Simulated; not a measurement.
Coupled-cluster diagnostics for the cluster SiAu₂.

Geometry of the singlet (PBE-D4/def2-TZVP):

Cartesian coordinates in Å:
```
Au -1.289 -0.799 -0.848
Au 0.462 1.435 0.865
Si 0.827 -0.636 -0.016
```

In the def2 sets Au takes a core potential; there is no spin–orbit coupling. Correlated methods freeze 5 core orbitals; core or outer-core shells of Au are correlated, in sets that lack core-valence functions. The structure comes from a short search, and lower isomers may exist.

(1) Estimate the CCSD(T) correlation energy, the shares of MP2 and (T), T1 and the reference's ⟨S²⟩ for: charge 0, singlet, own geometry in def2-TZVPP; and the rough time on 4 threads of Arm Neoverse V2 on a shared host.

Answers

(1) 
```
                          state       basis  correlation (eV)  MP2 share (%)  (T) share (%)     T1  ⟨S²⟩ (pure)  wall time                  remarks
charge 0, singlet, own geometry  def2-TZVPP           -36.592          103.1            4.3  0.028  0.00 (0.00)      7.5 s  restricted SCF unstable
```
Customary marks for T1 are 0.02 (closed shells), 0.045 (open shells) and about 0.05 (3d metals). T1 exceeds 0.02 in 1 of 1 rows and 0.045 in 0; the higher it lies, the less the single-reference result can be trusted.
